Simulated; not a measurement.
Ds XXXIV, configuration [Kr] 4d10 4f14 5s2 5p(1/2: 1, 3/2: 4) 5d10 (not the ground configuration).

All-electron calculation, Dirac Kohn-Sham, BLYP, spin-unpolarised, spherical densities, finite nucleus; Fermi nuclear charge, rms radius 6.05 fm (estimated from 0.836 A^(1/3) + 0.57 fm). Program: a radial shooting solver on a logarithmic mesh with Libxc functionals.

Energy parts (hartree):
total: -44578.6072
kinetic: 62507.2325
electron-nucleus: -119472.3512
Hartree: 13022.8036
exchange-correlation: -636.2922

Orbitals (lengths in bohr, moments of r in powers of bohr; r(90%) holds 90 % of the orbital's charge):
| orbital | occ. | eigenvalue (hartree) | <r^4> | r(90%) | small-component weight |
|---|---|---|---|---|---|
| 1s1/2 | 2 | -6733.207 | 7.019e-08 | 0.0193 | 1.96e-01 |
| 2s1/2 | 2 | -1385.182 | 8.525e-06 | 0.0673 | 4.83e-02 |
| 2p1/2 | 2 | -1350.067 | 4.479e-06 | 0.0569 | 4.89e-02 |
| 2p3/2 | 4 | -990.3906 | 0.00001273 | 0.0743 | 3.74e-02 |
| 3s1/2 | 2 | -395.9984 | 0.0003055 | 0.164 | 1.70e-02 |
| 3p1/2 | 2 | -378.7719 | 0.0002470 | 0.156 | 1.70e-02 |
| 3p3/2 | 4 | -292.0749 | 0.0005231 | 0.188 | 1.36e-02 |
| 3d3/2 | 4 | -264.9120 | 0.0003157 | 0.166 | 1.35e-02 |
| 3d5/2 | 6 | -249.7462 | 0.0003826 | 0.174 | 1.28e-02 |
| 4s1/2 | 2 | -137.1598 | 0.005671 | 0.338 | 6.63e-03 |
| 4p1/2 | 2 | -128.7727 | 0.005462 | 0.336 | 6.56e-03 |
| 4p3/2 | 4 | -103.9627 | 0.01033 | 0.393 | 5.26e-03 |
| 4d3/2 | 4 | -90.85167 | 0.009747 | 0.389 | 5.03e-03 |
| 4d5/2 | 6 | -86.73140 | 0.01136 | 0.405 | 4.76e-03 |
| 4f5/2 | 6 | -69.62753 | 0.009116 | 0.385 | 4.42e-03 |
| 4f7/2 | 8 | -68.40692 | 0.009776 | 0.392 | 4.31e-03 |
| 5s1/2 | 2 | -59.46543 | 0.07317 | 0.637 | 2.66e-03 |
| 5p1/2 | 1 | -55.65600 | 0.07798 | 0.649 | 2.58e-03 |
| 5p3/2 | 4 | -47.84297 | 0.1330 | 0.740 | 2.13e-03 |
| 5d3/2 | 4 | -42.07080 | 0.1545 | 0.771 | 1.95e-03 |
| 5d5/2 | 6 | -40.80565 | 0.1742 | 0.794 | 1.87e-03 |

The highest occupied level is 5d5/2 at -1110.4 eV. The density falls to 0.001 e/bohr^3 at r = 1.36 bohr. The electron density at the nucleus is 2.916e+07 e/bohr^3. Summed over all electrons, <r^2> = 8.179 bohr^2, which gives a Langevin (diamagnetic) susceptibility term of -6.48 x 10^-6 cm^3/mol.

Time and hardware: the run behind this needed 0.31 s of wall time on one thread (processor not recorded).
